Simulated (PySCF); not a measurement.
A PySCF script (with the pyscf-properties extension) for the NMR shieldings of SMILES CC[C@@H]1CO[SiH2]C(=O)[SiH2]1, C₅H₁₂O₂Si₂, on a GFN2-xTB geometry:

```python
import basis_set_exchange as bse
import numpy as np
from pyscf import gto, dft
from pyscf.prop import nmr

atoms = """
C     2.739242   -0.497898   -0.707022
C     1.872358    0.125051    0.378105
C     0.431796    0.374956   -0.076479
C    -0.318015    1.123369    1.032127
O    -1.586487    1.566872    0.637515
Si   -2.933870    0.716638    0.339762
C    -2.362929   -0.777580   -0.742747
O    -3.076892   -1.404076   -1.500743
Si   -0.486504   -1.231518   -0.567956
H     3.771842   -0.564065   -0.371960
H     2.710774    0.106612   -1.610406
H     2.393416   -1.498535   -0.951389
H     2.318856    1.076329    0.683962
H     1.865164   -0.526568    1.254837
H     0.465163    1.049020   -0.940075
H     0.243142    2.022704    1.315941
H    -0.403451    0.486519    1.921668
H    -3.532681    0.155800    1.554524
H    -3.737760    1.703738   -0.353592
H    -0.012738   -1.794570   -1.831245
H    -0.369348   -2.195856    0.534701
"""
names = dict.fromkeys(["C", "O", "Si", "H"], "pcSseg-1")
basis = {el: gto.basis.parse(bse.get_basis(n, elements=[el], fmt="nwchem")) for el, n in names.items()}
mol = gto.M(atom=atoms, basis=basis, charge=0, verbose=0)
mf = dft.RKS(mol, xc="PBE0")
mf.grids.level = 2
mf.grids.alignment = dft.numint.BLKSIZE   # the property module wants whole blocks of grid points
mf.conv_tol = 1e-9
mf.kernel()

calc = nmr.RKS(mf)   # GIAO
C = mf.mo_coeff
Co = C[:, mf.mo_occ > 0]
resp = mf.gen_response(singlet=True, hermi=2)
def vind(x):   # induced exchange potential for any number of trial vectors
    d = np.einsum("pi,xij,qj->xpq", C, 2 * x.reshape(-1, C.shape[1], Co.shape[1]), Co, optimize=True)
    return np.einsum("xpq,pi,qj->xij", resp(d - d.transpose(0, 2, 1)), C, Co, optimize=True).ravel()
mo1, _ = nmr.rhf.solve_mo1(calc, with_cphf=vind)
sigma = calc.kernel(mo1)
for i, s in enumerate(sigma):   # ppm
    w = np.linalg.eigvalsh((s + s.T) / 2)
    print("%2d %-2s iso %8.1f  s11 %8.1f  s22 %8.1f  s33 %8.1f" % (i, mol.atom_pure_symbol(i), w.mean(), *w))
```

Task: What are the results?

Result: 
```
 0 C  iso    171.1  s11    160.0  s22    168.8  s33    184.4
 1 C  iso    160.6  s11    151.2  s22    158.4  s33    172.2
 2 C  iso    149.6  s11    126.9  s22    145.4  s33    176.5
 3 C  iso    114.6  s11     82.0  s22    105.7  s33    156.1
 4 O  iso    307.9  s11    273.6  s22    298.6  s33    351.6
 5 Si iso    399.0  s11    327.0  s22    373.7  s33    496.2
 6 C  iso   -136.1  s11   -381.4  s22   -115.9  s33     89.2
 7 O  iso   -905.5  s11  -2565.2  s22   -582.9  s33    431.5
 8 Si iso    409.6  s11    368.2  s22    382.0  s33    478.6
 9 H  iso     30.4  s11     25.6  s22     27.5  s33     38.0
10 H  iso     30.8  s11     26.6  s22     28.9  s33     36.9
11 H  iso     30.7  s11     25.5  s22     30.3  s33     36.2
12 H  iso     30.0  s11     24.6  s22     29.6  s33     35.8
13 H  iso     30.4  s11     26.1  s22     29.9  s33     35.2
14 H  iso     29.8  s11     26.2  s22     29.8  s33     33.5
15 H  iso     27.1  s11     22.1  s22     28.9  s33     30.4
16 H  iso     27.3  s11     22.6  s22     29.1  s33     30.2
17 H  iso     27.0  s11     23.3  s22     25.3  s33     32.3
18 H  iso     27.3  s11     23.1  s22     25.3  s33     33.3
19 H  iso     27.6  s11     23.2  s22     26.9  s33     32.8
20 H  iso     27.8  s11     25.4  s22     25.7  s33     32.3
```

These numbers come from an equivalent density-fitted implementation of the same equations, which agrees with the script to about 0.01 ppm for H and up to a few tenths of a ppm for heavy atoms, so last digits may differ.

Task: Turn these shieldings into chemical shifts. Chemical shifts δ = σref − σ; 13C (σref 186.93), 29Si (σref 349.16), 1H (σref 31.72) vs TMS; 17O (σref 336.08) vs H2O, all at this level.

Result: Averaging equivalent atoms: C 6: 323.0; C 3: 72.3; C 2: 37.3; C 1: 26.3; C 0: 15.9; O 7: 1241.6; O 4: 28.1; Si 5: -49.8; Si 8: -60.5; H 17: 4.72; H 15: 4.61; H 18: 4.46; H 16: 4.42; H 19: 4.09; H 20: 3.93; H 14: 1.91; H 12: 1.70; H 13: 1.32; H 9/10/11: 1.11 ppm. Unscaled 17O shifts of doubly bonded oxygen tend to come out too high, by tens of ppm or more. Experimental scales use liquid or dissolved standards, which lie at an offset from isolated H2O (liquid H2O: subtract about 36 ppm).

Size and cost of the density-fitted run: 227 basis functions, 110 s wall time on 1 thread of an Arm Neoverse N1, shared host; peak memory 1.1 GiB.
